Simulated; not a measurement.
Species: Lr XCII. Configuration: [Ne] 3s2. Method: scalar-relativistic Kohn-Sham, LB94 model potential, spin-polarised, spherical densities, finite nucleus; Fermi nuclear charge, rms radius 5.95 fm (estimated from 0.836 A^(1/3) + 0.57 fm); computed with a radial shooting solver on a logarithmic mesh with Libxc functionals. Some entries of the table are withheld. Estimate them.

orbital  occ.  eigenvalue (Ry)  <r> (bohr)
1s          2        -12065.09         (1)
2s          2        -2917.804         (2)
2p          6              (3)     0.04561
3s          2              (4)      0.1161
3p          0        -1053.926         (5)
4s          0              (6)      0.2175

Answer. 
(1) 1s <r> (bohr): 0.01140
(2) 2s <r> (bohr): 0.04738
(3) 2p eigenvalue (Ry): -2457.455
(4) 3s eigenvalue (Ry): -1185.656
(5) 3p <r> (bohr): 0.1199
(6) 4s eigenvalue (Ry): -633.3486

Timing: the calculation behind this took 0.11 s of wall time on one thread (processor not recorded).
